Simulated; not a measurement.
A set of 12 reactions (hydrogenolysis), with CCSD(T)/CBS values in kJ/mol:

```
                                           reaction      ΔE
`CB[SiH]([SiH3])Cl` + H₂ → `B[SiH]([SiH3])Cl` + CH₄   -12.2
            `CO[SiH](C)Cl` + H₂ → `CO[SiH2]C` + HCl    99.4
              `C=NC(C)(N)F` + H₂ → `CC(N)F` + `C=N`   -49.2
                    `SC1NCO1` + H₂ → `C1NCO1` + H₂S   -47.9
     `O[SiH](F)[AlH2]` + H₂ → `O[SiH2][AlH2]` + H–F   128.5
                          `CBBN` + H₂ → `BBC` + NH₃   106.9
`[SiH3]OB(S)O[SiH3]` + H₂ → `[SiH3]OBS` + `O[SiH3]`   101.9
      `Br[SiH2]C1=CN1` + H₂ → `[SiH3]Br` + `C1=CN1`    15.9
        `CC1[SiH2]C1=S` + H₂ → `S=C1C[SiH2]1` + CH₄   -61.5
              `OCC(O)(F)F` + H₂ → `CC(O)(F)F` + H₂O  -118.8
                      `CCB(O)O` + H₂ → `CCBO` + H₂O   116.0
                `C#CB(Cl)Cl` + H₂ → `ClBCl` + `C#C`    21.8
```

Isolated molecules relaxed with PBE0-D4/def2-TZVP; ΔE leaves out vibrations. CCSD(T)/CBS is the MP2 limit (def2-TZVPP, def2-QZVPP) plus CCSD(T) − MP2 in def2-TZVPP, frozen cores. This one scheme is used for every species. DFT in def2-TZVPP. B3LYP here is the variant with VWN-RPA as its local correlation; programs differ in this. For Br outer-core shells are correlated without core-valence functions, which leaves a few kJ/mol of doubt a bond. Scalar relativity is left out up to krypton. One conformer a species, not always the lowest.

Q: Give the mean, mean absolute and largest difference (level minus CCSD(T)/CBS, kJ/mol) for: PBE-D4, r2SCAN-D4, B3LYP-D4, ωB97M-V, PBE, PBE0, B3LYP, HF/def2-TZVPP, MP2/def2-TZVPP, CCSD(T)/def2-TZVPP, MP2/def2-QZVPP, HF/CBS(def2), MP2/CBS(def2), CCSD/CBS(def2). (Best estimate.)

A: the program gave:
```csv
level,mean,mean absolute,largest
PBE-D4,4.8,6.2,12.9
r2SCAN-D4,6.5,6.5,11.6
B3LYP-D4,2.4,3.2,7.5
ωB97M-V,1.3,2.6,7.0
PBE,-0.8,4.8,-13.3
PBE0,-4.0,4.6,-10.3
B3LYP,-6.6,7.4,-15.2
HF/def2-TZVPP,-17.2,17.3,-31.8
MP2/def2-TZVPP,4.8,4.8,9.1
CCSD(T)/def2-TZVPP,-0.9,2.2,-5.8
MP2/def2-QZVPP,5.3,5.6,9.2
HF/CBS(def2),-17.2,17.7,-32.1
MP2/CBS(def2),5.7,6.3,10.3
CCSD/CBS(def2),-4.6,4.6,-8.0
```

The largest T1 diagnostic in the set is 0.017, for `S=C1C[SiH2]1` (customary mark 0.02).

CCSD(T)/CBS is a level of theory with its own doubt, and the functionals carry their triple-zeta basis error, so these figures describe this set and don't rank the functionals.

Wall times of runs on species here (2 to 13 atoms): PBE-D4/def2-TZVPP single point (35 runs), 0.1 to 6.5 s each on 2 to 4 threads, plus one NVIDIA H100 GPU for one of the runs; r2SCAN-D4/def2-TZVPP single point (35 runs), 0.2 to 8.6 s each on 2 to 4 threads, plus one NVIDIA H100 GPU for one of the runs; PBE0-D4/def2-TZVP relaxation (35 runs), 0.15 to 82 s each on 2 to 4 threads, plus one NVIDIA H100 GPU for one of the runs; PBE0-D4/def2-TZVP vibrational analysis (30 runs), 0.15 s to 4.5 min each on 2 to 4 threads. They ran on various AMD EPYC, Arm Neoverse and Intel Xeon processors (where recorded). Some hosts and some GPUs were shared, and the program was a development build.
